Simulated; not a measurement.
Au(NCMe)(OH) (C2H4AuNO). The state is a singlet with charge 0. Geometry relaxed at PBE0-D4/def2-SVP.

| atom | x (Å) | y (Å) | z (Å) |
| --- | --- | --- | --- |
| Au1 | -0.745 | -1.718 | 1.244 |
| N2 | -0.095 | -0.176 | 0.222 |
| C3 | 0.292 | 0.725 | -0.387 |
| C4 | 0.778 | 1.855 | -1.149 |
| H5 | 1.095 | 2.657 | -0.467 |
| H6 | -0.018 | 2.238 | -1.805 |
| H7 | 1.636 | 1.552 | -1.767 |
| O8 | -1.376 | -3.189 | 2.339 |
| H9 | -1.568 | -3.944 | 1.771 |

In the def2 sets Au takes a core potential; there is no spin–orbit coupling.

(1) Estimate the harmonic wavenumbers at RKS PBE0-D4/def2-SVP (unscaled). Is this a minimum?

Answers

(1) 55, 80, 81, 226, 228, 321, 434, 435, 631, 900, 1006, 1028, 1029, 1381, 1431, 1432, 2442, 3071, 3178, 3179, 3873 cm⁻¹. Yes, no mode is imaginary beyond noise. Zero-point energy 158.2 kJ/mol. Hardware: 2 threads of Arm Neoverse V1 on a shared host. Wall time 1.8 min.
